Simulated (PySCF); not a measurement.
Match each property card to its molecule.

Structures:
1. `[SiH3][N]([GeH3])C1CC1`
2. `CC#[N]->[Zr]([Cl])([Cl])([Cl])([Cl])<-[N]#CC`
3. `[H][Al]([H])([H])<-[NH2]C`
4. `F[SiH2]F`
5. `FCCCF`

Card P (geometry PBE0-D3(BJ)/def2-SVP):
* Rotational constants A, B, C: 21.691, 4.523, 4.157 GHz
* Static isotropic polarisability (wB97X-D/def2-SVPD): 57.3 au
* HOMO energy (wB97X-D/def2-SVPD): -9.31 eV
* Isotropic shieldings of nuclei other than C and H, by class (GIAO B3LYP/pcSseg-1 (pcSseg-2 on Al)): 220 (1 N), 414 (1 Al) ppm
* Lowest triplet excitation (Tamm–Dancoff) (TDA wB97X-D/def2-SVPD): 6.29 eV
* Dipole moment (wB97X-D/def2-SVPD): 5.43 D
* Strongest line among the 15 lowest singlet transitions (TDDFT wB97X-D/def2-SVPD): S11 at 8.59 eV (144 nm, f = 0.245)

Card Q (geometry PBE0-D3(BJ)/def2-SVP):
* Rotational constants A, B, C: 2.240, 1.407, 0.915 GHz
* Static isotropic polarisability (PBE0/def2-SVPD): 99.6 au
* Core binding energies (ΔSCF SCAN, pcX-2 on the ionised atom, pcseg-1 elsewhere, spin-free X2C, 2p3/2 from a spin–orbit splitting computed afterwards within the 2p shell): Si2p3/2 106.7, C1s 290.5 (×2), C1s 291.4, N1s 403.8, Si1s 1846.6 eV
* Vertical ionisation energy (ΔSCF PBE0/def2-SVPD): 8.52 eV
* Lowest triplet excitation (Tamm–Dancoff) (TDA PBE0/def2-SVPD): 5.46 eV
* HOMO energy (PBE0/def2-SVPD): -6.84 eV
* Lowest singlet excitation (TDDFT PBE0/def2-SVPD): 5.79 eV (214 nm, f = 0.005)

Card R (geometry PBE0-D3(BJ)/def2-TZVP):
- Rotational constants A, B, C: 9.451, 2.896, 2.733 GHz
- Static isotropic polarisability (CAM-B3LYP/aug-cc-pVTZ): 40.9 au
- Isotropic shieldings of nuclei other than C and H, by class (GIAO PBE0/pcSseg-2): 425 (2 F) ppm
- Lowest singlet excitation (TDDFT CAM-B3LYP/aug-cc-pVTZ): 8.55 eV (145 nm, f = 0.000)
- Point group: C2
- 13C chemical shifts (computed TMS as zero) by class (GIAO PBE0/pcSseg-2): 83.3 (2 C), 36.6 (1 C) ppm
- Strongest line among the 10 lowest singlet transitions (TDDFT CAM-B3LYP/aug-cc-pVTZ): S7 at 9.19 eV (135 nm, f = 0.048)

Card S (geometry PBE0-D3(BJ)/def2-SVP):
- Rotational constants A, B, C: 0.633, 0.317, 0.317 GHz
- Static isotropic polarisability (PBE0/def2-SVPD): 168.9 au
- Dipole moment (PBE0/def2-SVPD): 0.35 D
- HOMO energy (PBE0/def2-SVPD): -7.38 eV
- 13C chemical shifts (computed TMS as zero) by class (GIAO PBE0/pcSseg-1 (def2-TZVP on Zr)): 130.2 (2 C), 1.6 (2 C) ppm
- Lowest triplet excitation (Tamm–Dancoff) (TDA PBE0/def2-SVPD): 3.91 eV
- Lowest singlet excitation (TDDFT PBE0/def2-SVPD): 3.99 eV (311 nm, f = 0.002 summed over 2 states within 0.01 eV)

Card T (geometry PBE0-D3(BJ)/def2-TZVP):
- Rotational constants A, B, C: 24.581, 7.698, 6.318 GHz
- Static isotropic polarisability (CAM-B3LYP/aug-cc-pVTZ): 26.1 au
- HOMO energy (CAM-B3LYP/aug-cc-pVTZ): -11.39 eV
- Lowest triplet excitation (Tamm–Dancoff) (TDA CAM-B3LYP/aug-cc-pVTZ): 7.82 eV
- Strongest line among the 10 lowest singlet transitions (TDDFT CAM-B3LYP/aug-cc-pVTZ): S5 at 10.62 eV (117 nm, f = 0.232)
- Point group: C2v
- Lowest singlet excitation (TDDFT CAM-B3LYP/aug-cc-pVTZ): 8.34 eV (149 nm, f = 0.000)

Species are written as SMILES; each is one conformer at its optimised geometry, gas phase (atoms past krypton carry core potentials, spin–orbit coupling is left out). Electronic properties by PySCF. NMR classes are plain means over equivalent atoms (diastereotopic ones count apart unless rotation or inversion swaps them), as if these changed places fast.

**Question.** Which card belongs to which structure?

**Answer.** P = 3, Q = 1, R = 5, S = 2, T = 4. What ties each card to its structure:
- 1 (card Q), C3H11GeNSi, monoisotopic mass 163.0 u, 6 heavy atoms: core lines of C, N and Si; an asymmetric top with C = 0.915 GHz; polarisability 99.6 au for 82 electrons.
- 2 (card S), C4H6Cl4N2Zr, monoisotopic mass 311.8 u, 11 heavy atoms: 4 C in 2 classes; the least shielded carbon (130.2 ppm) is a carbon bonded to C and N; a nearly prolate symmetric top with C = 0.317 GHz, the lowest such constant on the cards; polarisability 168.9 au for 152 electrons; dipole 0.35 D.
- 3 (card P), CH8AlN, monoisotopic mass 61.0 u, 3 heavy atoms: an asymmetric top with C = 4.157 GHz; polarisability 57.3 au for 34 electrons; dipole 5.43 D.
- 4 (card T), F2H2Si, monoisotopic mass 68.0 u, 3 heavy atoms: point group C2v; an asymmetric top with C = 6.318 GHz, the highest such constant on the cards; polarisability 26.1 au for 34 electrons.
- 5 (card R), C3H6F2, monoisotopic mass 80.0 u, 5 heavy atoms: 3 C in 2 classes; point group C2; the least shielded carbon (83.3 ppm) is an sp3 C–F carbon; an asymmetric top with C = 2.733 GHz; polarisability 40.9 au for 42 electrons.

Timing: 14 timed runs behind this (inputs of 5 to 17 atoms) took 5.3 s to 23 min of wall time each (median 97 s), on one thread of various AMD EPYC and Arm Neoverse processors (where recorded). Of these: B3LYP/pcSseg-1 Al:pcSseg-2 NMR shielding (11 atoms), 5.3 s; TDDFT wB97X-D/def2-SVPD (11 atoms), 8.7 s; TDDFT CAM-B3LYP/aug-cc-pVTZ (2 runs, 5 to 11 atoms), 18 to 86 s each; PBE0-D3(BJ)/def2-TZVP geometry optimisation (2 runs, 5 to 11 atoms), 22 s to 3.2 min each; TDDFT PBE0/def2-SVPD (2 runs, 17 atoms), 2.8 to 5.1 min each; PBE0-D3(BJ)/def2-SVP geometry optimisation (3 runs, 11 to 17 atoms), 7.3 s to 23 min each. This isn't a like-for-like benchmark. Some hosts were shared with other jobs.
